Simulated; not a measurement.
Input (wB97X-V/def2-TZVPD):

Input:
```yaml
crystal:
  periodic: [false, false, false]
  atoms:
    - {symbol: F, position_ang: [0.99177048, -1.63084112, -0.42679355]}
    - {symbol: H, position_ang: [0.45299318, -1.31696039, 0.31741855]}
    - {symbol: C, position_ang: [1.09239545, 2.06222605, -1.09747924]}
    - {symbol: O, position_ang: [0.14731497, 0.99981911, -0.99749181]}
    - {symbol: H, position_ang: [1.94567139, 1.90875577, -0.43056620]}
    - {symbol: H, position_ang: [0.57869861, 2.97770548, -0.80889324]}
    - {symbol: H, position_ang: [1.45458147, 2.17293305, -2.12299771]}
    - {symbol: H, position_ang: [0.58515938, 0.16224384, -1.21752838]}
    - {symbol: C, position_ang: [-1.82469020, -0.88855528, 1.34851198]}
    - {symbol: O, position_ang: [-0.47308921, -0.44333238, 1.22324520]}
    - {symbol: H, position_ang: [-2.43632756, -0.12821624, 1.83876545]}
    - {symbol: H, position_ang: [-1.81401722, -1.78456696, 1.96606638]}
    - {symbol: H, position_ang: [-2.25889196, -1.13033298, 0.37491417]}
    - {symbol: H, position_ang: [-0.43383941, 0.32208992, 0.61173937]}
basis:
  gaussian:
    orbitals: def2-TZVPD
hamiltonian:
  xc: {name: wB97X-V}
output: {forces: true}
```

Output:

```
Functional definition: wB97X-V
integrals: 0.27 GiB planned
1372 factors; their error is unknown
integrals: 0.32 GiB planned
570 factors; integrals over basis functions are off by at most 7.0e-6 eV
0.40 GiB of the device are held for the grids
1.73 GiB of device memory are held for the factors and their scratch space
mean field: 1.83 GiB planned
mean field evaluation 1: about -9027.6165 eV, gradient 5.7e1 eV
mean field evaluation 2: about -9028.8419 eV, gradient 5.4e1 eV
mean field evaluation 4: about -9032.8760 eV, gradient 1.7e0 eV
mean field evaluation 8: about -9032.8916 eV, gradient 1.7e-1 eV
mean field evaluation 16: about -9032.8679 eV, gradient 4.8e-4 eV
mean field -9032.86787770 eV, -331.9517718075 hartree, gradient 3.9e-5 eV, S^2 0.000000; 0 other end points of the search recorded, 0 dependent functions left out
the calculation of the forces begins
reference -9032.86787477 eV, -331.9517717000 hartree; 23, 23 occupied and 252, 252 virtual orbitals, 1372 factors
Total energy: -9032.86787477 eV, -331.9517717000 hartree
Atom 0 at     0.991770    -1.630841    -0.426794 Å, force    -0.031599    -0.014877     0.081693 eV/Å
Atom 1 at     0.452993    -1.316960     0.317419 Å, force     0.032493    -0.007845    -0.083624 eV/Å
Atom 2 at     1.092395     2.062226    -1.097479 Å, force    -0.057983    -0.078883    -0.021317 eV/Å
Atom 3 at     0.147315     0.999819    -0.997492 Å, force     0.059288     0.017471    -0.025893 eV/Å
Atom 4 at     1.945671     1.908756    -0.430566 Å, force     0.040292    -0.027565     0.048179 eV/Å
Atom 5 at     0.578699     2.977705    -0.808893 Å, force    -0.039763     0.065447     0.023080 eV/Å
Atom 6 at     1.454581     2.172933    -2.122998 Å, force     0.012361    -0.002397    -0.061211 eV/Å
Atom 7 at     0.585159     0.162244    -1.217528 Å, force    -0.006169     0.074401     0.006004 eV/Å
Atom 8 at    -1.824690    -0.888555     1.348512 Å, force     0.095619     0.054685    -0.002946 eV/Å
Atom 9 at    -0.473089    -0.443332     1.223245 Å, force    -0.044135     0.023532    -0.024915 eV/Å
Atom 10 at    -2.436328    -0.128216     1.838765 Å, force    -0.027294     0.054466     0.031030 eV/Å
Atom 11 at    -1.814017    -1.784567     1.966066 Å, force     0.004010    -0.067267     0.046285 eV/Å
Atom 12 at    -2.258892    -1.130333     0.374914 Å, force    -0.008183    -0.012788    -0.073393 eV/Å
Atom 13 at    -0.433839     0.322090     0.611739 Å, force    -0.028937    -0.078380     0.057027 eV/Å
Dipole moment:    -0.257241     0.376457     0.080402 e Å
```
